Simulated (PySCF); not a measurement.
PySCF input:

```python
from pyscf import gto, scf, dft

mol = gto.M(
    atom='''
    Si    0.02753975    1.03862246    0.71309319
    H    -0.36034013    2.35242851    0.12511369
    Si   -0.00151251   -0.91693400   -0.54917638
    H     0.92469477   -0.82780926   -1.70569212
    H    -1.36482314   -1.21305851   -1.05615390
    H     0.43608710   -2.01519925    0.34189710
    ''',
    basis='def2-tzvpd',
    charge=0,
    spin=2,
    verbose=4,
)

mf = dft.UKS(mol, xc='pw6b95').density_fit(auxbasis='def2-universal-jkfit')
mf.grids.level = 3
mf.conv_tol = 1e-9
mf.max_cycle = 100
mf.max_memory = 1500
mf.kernel()
if not mf.converged:
    mf = mf.newton()
    mf.kernel(mf.make_rdm1())
for _ in range(2):
    mo, _, stable, _ = mf.stability(return_status=True)
    if stable:
        break
    mf.kernel(mf.make_rdm1(mo, mf.mo_occ))
mf.analyze()
```

### Question
What final total energy does it print?

### Answer
-581.82364 Eh (PW6B95/def2-TZVPD).

This is an excited triplet: at this geometry the singlet lies 0.18 eV lower at RI-MP2/CBS(aug-cc-pV(T+d)Z,aug-cc-pV(Q+d)Z)+[CCSD(T)-MP2]/aug-cc-pV(T+d)Z.
